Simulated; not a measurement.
Exchange energies: the exact (Fock) value of the Kohn-Sham orbitals and density-functional approximations, as 100 (|E| - |E exact|)/|E exact|, negative where the magnitude is too small. Species: Lr3+ [Rn] 5f14; Zr30+ [Ne]. Method: non-relativistic Kohn-Sham, PBE, spin-polarised, spherical densities, point nucleus; computed with a radial shooting solver on a logarithmic mesh with Libxc functionals. Every spin shell is full or empty, so the densities are truly spherical. Functionals are evaluated on that one density, not self-consistently.

functional           Lr3+     Zr30+
exact (hartree)  -519.344  -64.7102
LDA                 -3.36     -8.17
RPBE                -0.21     -0.42
PW86                -0.45     -0.15
OPTX                +2.22     -0.01
B86b                0.00     -0.40
APBE                +0.22     +0.05
TPSS                -0.46     -0.16
revTPSS             -0.86     -0.89
SCAN                +0.01     +0.25
Tao-Mo              -0.80     -0.67
MVS                 +0.05     -0.31

Timing: of two timed runs behind this, the shorter took 0.14 s of wall time and the longer 0.5 s, on one thread (processor not recorded).
